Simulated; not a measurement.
C$_{2}$H$_{7}$BFN, SMILES `BNC(C)F`. Charge 0, multiplicity 1.

Cartesian coordinates in Å:
```
B -1.2631 -1.3847 0.8303
N -0.3246 -0.3635 0.7445
C 0.5403 -0.1126 -0.3572
C 0.6116 1.3432 -0.7389
F 1.8302 -0.5289 -0.0330
H -1.3978 -2.1191 -0.1045
H -1.9153 -1.4870 1.8266
H -0.1867 0.2691 1.5201
H 0.2113 -0.7380 -1.1907
H 1.3214 1.4841 -1.5545
H -0.3703 1.6969 -1.0570
H 0.9431 1.9406 0.1142
```

(1) List the harmonic frequencies (cm⁻¹, unscaled) at PBE0-D4/def2-TZVP. (Estimate.)

(2) Is this a minimum?

(3) Give the ideal-gas thermochemistry at 298.15 K and 1 bar (rigid rotor, harmonic oscillator; point group C1, symmetry number 1).

Results:

(1) The program gave: 97, 240, 298, 336, 390, 539, 571, 802, 838, 919, 963, 1007, 1104, 1138, 1164, 1232, 1326, 1363, 1379, 1411, 1476, 1484, 1538, 2583, 2671, 3060, 3095, 3142, 3156, 3596.

(2) Yes, all 30 modes are real.

(3) Zero-point energy 256.7 kJ/mol; H(298) − E = 274.9 kJ/mol; entropy 316.4 J/(mol·K), of which translation 162.7, rotation 107.4, vibration 46.3; G(298) − E = 180.5 kJ/mol. Modes under 100 cm⁻¹ are hindered rotations or soft bends, so the harmonic entropy is rough.

Wall times of runs on this molecule (12 atoms): PBE0-D4/def2-TZVP relaxation, 24 s; PBE0-D4/def2-TZVP vibrational analysis, 2.6 min. They ran on 4 threads of Arm Neoverse V1. The hosts were shared, and the program was a development build.
